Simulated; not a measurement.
Input (PBE/6-31G*):

Input:
```yaml
crystal:
  periodic: [false, false, false]
  atoms:
    - {symbol: Be, position_ang: [-0.00000000, -0.00000000, -1.30998900]}
    - {symbol: Be, position_ang: [0.00000000, 0.00000000, 1.30998900]}
basis:
  gaussian:
    orbitals: 6-31G*
hamiltonian:
  xc: {name: PBE}
relax: {f_tol: 0.003, max_steps: 120}
```

Output:

```
Functional definition: PBE
integrals: 0.00 GiB planned
258 factors; their error is unknown
mean field: 0.05 GiB planned
mean field evaluation 1: about -796.4090 eV, gradient 1.0e0 eV
mean field evaluation 2: about -796.4099 eV, gradient 4.2e-1 eV
mean field evaluation 4: about -796.4117 eV, gradient 7.6e-4 eV
mean field evaluation 8: about -796.3815 eV, gradient 1.6e-3 eV
mean field -796.38147758 eV, -29.2664794942 hartree, gradient 3.8e-5 eV, S^2 0.000000; 0 other end points of the search recorded, 0 dependent functions left out
the calculation of the forces begins
reference -796.38150203 eV, -29.2664803927 hartree; 4, 4 occupied and 26, 26 virtual orbitals, 258 factors
relax step   1: F+E_penalty+E_count = -796.38147758 eV  Δ(F+E_penalty+E_count) = +0.000e0 eV  max|allowed force component| = 2.381e-1 eV/Å  Δτ_max = 0.0000 Å  (22 SCF iters, accepted)
these checks for a lower state are left out or cut short: starts, cluster_reference, orbital_swaps, neighbouring_geometries, increment
integrals: 0.00 GiB planned
258 factors; their error is unknown
mean field: 0.05 GiB planned
mean field evaluation 16: about -796.3992 eV, gradient 1.2e-4 eV
mean field -796.39918669 eV, -29.2671302920 hartree, gradient 2.0e-5 eV, S^2 0.000000; 0 other end points of the search recorded, 0 dependent functions left out
the calculation of the forces begins
reference -796.39921127 eV, -29.2671311954 hartree; 4, 4 occupied and 26, 26 virtual orbitals, 258 factors
relax step   2: F+E_penalty+E_count = -796.39918669 eV  Δ(F+E_penalty+E_count) = -1.771e-2 eV  max|allowed force component| = 1.331e-1 eV/Å  Δτ_max = 0.0467 Å  (25 SCF iters, accepted)
these checks for a lower state are left out or cut short: starts, cluster_reference, orbital_swaps, neighbouring_geometries, increment
integrals: 0.00 GiB planned
258 factors; their error is unknown
mean field: 0.05 GiB planned
mean field -796.40315494 eV, -29.2672761224 hartree, gradient 1.5e-5 eV, S^2 0.000000; 0 other end points of the search recorded, 0 dependent functions left out
the calculation of the forces begins
reference -796.40317974 eV, -29.2672770340 hartree; 4, 4 occupied and 26, 26 virtual orbitals, 258 factors
relax step   3: F+E_penalty+E_count = -796.40315494 eV  Δ(F+E_penalty+E_count) = -3.968e-3 eV  max|allowed force component| = 8.431e-2 eV/Å  Δτ_max = 0.0592 Å  (25 SCF iters, accepted)
these checks for a lower state are left out or cut short: starts, cluster_reference, orbital_swaps, neighbouring_geometries, increment
integrals: 0.00 GiB planned
258 factors; their error is unknown
mean field: 0.05 GiB planned
mean field evaluation 32: about -796.4048 eV, gradient 1.3e-4 eV
mean field -796.40476160 eV, -29.2673351664 hartree, gradient 2.0e-5 eV, S^2 0.000000; 0 other end points of the search recorded, 0 dependent functions left out
the calculation of the forces begins
reference -796.40478633 eV, -29.2673360752 hartree; 4, 4 occupied and 26, 26 virtual orbitals, 258 factors
relax step   4: F+E_penalty+E_count = -796.40476160 eV  Δ(F+E_penalty+E_count) = -1.607e-3 eV  max|allowed force component| = 1.149e-3 eV/Å  Δτ_max = 0.0193 Å  (26 SCF iters, accepted)
integrals: 0.00 GiB planned
258 factors; their error is unknown
mean field: 0.05 GiB planned
mean field -796.40476160 eV, -29.2673351664 hartree, gradient 2.0e-5 eV, S^2 0.000000; 1 other end points of the search recorded, 0 dependent functions left out
the calculation of the forces begins
reference -796.40478633 eV, -29.2673360752 hartree; 4, 4 occupied and 26, 26 virtual orbitals, 258 factors
Total energy: -796.40478633 eV, -29.2673360752 hartree
Atom 0 at     0.000000     0.000000    -1.223429 Å, force     0.000000     0.000000    -0.001149 eV/Å
Atom 1 at    -0.000000    -0.000000     1.223429 Å, force    -0.000000    -0.000000     0.001149 eV/Å
Dipole moment:     0.000000    -0.000000    -0.000000 e Å
```

The geometry given is a B3LYP-D3(BJ)/def2-TZVP minimum.
